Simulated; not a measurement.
Total energies of trans-Mn(OH)2(acac)2 (C10H16MnO6) from the program at r2SCAN-D4/def2-TZVP, gas phase (1 Eh = 27.2114 eV = 2625.5 kJ/mol). The reference geometry is relaxed at PBE-D4/def2-SVP.

```
                state   geometry  energy (Eh)
     charge 0 quartet  reference  -1993.09887
    charge -1 quintet  reference  -1993.14215
free Mn atom (sextet)          –  -1150.94682
free O atom (triplet)          –    -75.05861
free H atom (doublet)          –     -0.49993
free C atom (triplet)          –    -37.83292
```

Single mean-field runs in def2-TZVP are fitted with def2-universal-jkfit.

Other spin states of the ions weren't run at this level and may lie lower.

Task: Work out the vertical electron affinity, to the quintet.

Result: E(charge 0 quartet) − E(charge -1 quintet) = -1993.09887 − (-1993.14215) = 0.04328 Eh = 1.18 eV. The basis lacks diffuse functions, which makes affinities too small.

Task: What is the binding energy per atom against free atoms?

Result: Atoms: 1 × (-1150.94682) + 6 × (-75.05861) + 16 × (-0.49993) + 10 × (-37.83292) = -1987.62656 Eh. Binding: -1987.62656 − (-1993.09887) = 5.47231 Eh = 148.91 eV, or 4.51 eV for each of 33 atoms (no zero-point energy, no counterpoise term).

At r2SCAN-D4/def2-TZVP the highest occupied level of the charge -1 quintet lies above zero (up to 1.15 eV). By energy differences its removal costs 1.18 eV (vertical, to the charge 0 quartet, at r2SCAN-D4/def2-TZVP); self-interaction error and the lack of diffuse functions both raise the level.  The doublet lies 0.97 eV above the quartet at this level but is left out (at the level of its geometry, ⟨S²⟩ 1.47, where a pure state has 0.75).

Timing: of two timed runs behind this (r2SCAN-D4/def2-TZVP single point; inputs of 33 atoms), the shorter needed 19 s of wall time and the longer 20 s, on 8 threads of Intel Xeon 6975P-C. Launch command: `dft run in.yaml --threads 8 --pin off --events-out ev --progress --plain --max-ram 19148MiB`. The hosts were shared, so the times are rough. The program was a development build.
